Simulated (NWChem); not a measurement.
System: InNH₄Cl₂; SMILES of its parts N.[Cl][InH][Cl]

Excerpt of the output:

```
             Northwest Computational Chemistry Package (NWChem) 7.3.0
             --------------------------------------------------------

 C1  symmetry detected

                             Geometry "geometry" -> ""
                             -------------------------

 Output coordinates in angstroms (scale by  1.889725989 to convert to a.u.)

  No.       Tag          Charge          X              Y              Z
 ---- ---------------- ---------- -------------- -------------- --------------
    1 In                  49.0000    -0.06743043    -0.00191983     0.47670253
    2 H                    1.0000    -0.68152697     0.00015175     2.04818512
    3 Cl                  17.0000     0.76333829     1.91333166    -0.48203502
    4 Cl                  17.0000     0.74938117    -1.92078454    -0.48624406
    5 N                    7.0000    -2.09211727     0.02029683    -0.82447788
    6 H                    1.0000    -2.35881246     0.97845157    -1.03569903
    7 H                    1.0000    -2.89702057    -0.46774894    -0.44117933
    8 H                    1.0000    -1.82995853    -0.43216148    -1.69764108

 Effective nuclear repulsion energy (a.u.)     610.6567385040

                                Z-matrix (autoz)
                                --------

 Units are Angstrom for bonds and degrees for angles

[...]

      ----------------------
      Optimization converged
      ----------------------

  Step       Energy      Delta E   Gmax     Grms     Xrms     Xmax
  ---- ---------------- -------- -------- -------- -------- --------
@   15   -1167.11816416 -1.4D-10  0.00003  0.00001  0.00049  0.00113
                                     ok       ok       ok       ok

                                Z-matrix (autoz)
                                --------

 Units are Angstrom for bonds and degrees for angles

[...]

 Rotational Constants
 --------------------
 A=   0.094498 cm-1  (  0.135958 K)
 B=   0.049268 cm-1  (  0.070884 K)
 C=   0.044287 cm-1  (  0.063718 K)

 Temperature                      =   298.15K
 frequency scaling parameter      =   1.0000

 Zero-Point correction to Energy  =   29.354 kcal/mol  (  0.046779 au)
 Thermal correction to Energy     =   34.177 kcal/mol  (  0.054464 au)
 Thermal correction to Enthalpy   =   34.769 kcal/mol  (  0.055408 au)

 Total Entropy                    =   89.683 cal/mol-K
   - Translational                =   41.808 cal/mol-K (mol. weight = 202.8762)
   - Rotational                   =   28.437 cal/mol-K (symmetry #  =        1)
   - Vibrational                  =   19.438 cal/mol-K

 Cv (constant volume heat capacity) =   23.633 cal/mol-K
   - Translational                  =    2.979 cal/mol-K
   - Rotational                     =    2.979 cal/mol-K
   - Vibrational                    =   17.674 cal/mol-K

[normal modes left out]

 ----------------------------------------------------------------------------
 Normal Eigenvalue ||           Projected Infra Red Intensities
  Mode   [cm**-1]  || [atomic units] [(debye/angs)**2] [(KM/mol)] [arbitrary]
 ------ ---------- || -------------- ----------------- ---------- -----------
    1       -0.000 ||    0.007638           0.176         7.446       1.879
    2        0.000 ||    0.000349           0.008         0.340       0.086
    3        0.000 ||    0.000254           0.006         0.248       0.063
    4        0.000 ||    0.001150           0.027         1.121       0.283
    5        0.000 ||    0.000007           0.000         0.007       0.002
    6        0.000 ||    0.003193           0.074         3.113       0.786
    7       83.951 ||    0.002738           0.063         2.669       0.674
    8       98.677 ||    0.012118           0.280        11.813       2.981
    9      106.909 ||    0.009109           0.210         8.879       2.241
   10      151.290 ||    0.000022           0.001         0.021       0.005
   11      315.496 ||    0.027839           0.642        27.139       6.849
   12      353.233 ||    0.086690           2.000        84.510      21.327
   13      353.847 ||    0.013056           0.301        12.728       3.212
   14      434.743 ||    0.045767           1.056        44.616      11.260
   15      477.248 ||    0.052697           1.216        51.372      12.964
   16      587.711 ||    0.086975           2.007        84.788      21.397
   17      595.343 ||    0.094966           2.191        92.577      23.363
   18     1158.962 ||    0.202644           4.675       197.547      49.854
   19     1608.834 ||    0.025485           0.588        24.844       6.270
   20     1630.813 ||    0.019604           0.452        19.110       4.823
   21     1852.710 ||    0.143562           3.312       139.951      35.319
   22     3483.648 ||    0.020359           0.470        19.847       5.009
   23     3613.023 ||    0.063621           1.468        62.021      15.652
   24     3636.900 ||    0.055697           1.285        54.296      13.702
 ----------------------------------------------------------------------------
```

Level: PBE0/def2-SVP with def2 effective core potentials on In. def2 effective core potentials on In; no spin-orbit coupling.

Task: Reconstruct the input file.

Result: This is not unique; one that fits is the input that was run:
```
start job
memory heap 200 mb stack 900 mb global 1100 mb
geometry units angstroms
  In     0.445547     0.071737     0.032885
  H      2.129904     0.169737     0.029160
  Cl    -0.691702    -0.854012     1.801273
  Cl    -0.839604     1.512415    -1.211833
  N      0.076382    -1.815693    -1.414266
  H      0.028660    -2.670216    -0.865345
  H      0.733101    -1.952115    -2.177866
  H     -0.845146    -1.646172    -1.811643
end
basis spherical
  * library def2-svp
end
ecp
  In library def2-ecp
end
dft
  xc pbe0
  iterations 150
end
driver
  maxiter 120
end
task dft optimize
dft
  grid fine
  convergence energy 1d-8 density 1d-7
end
task dft freq numerical
```
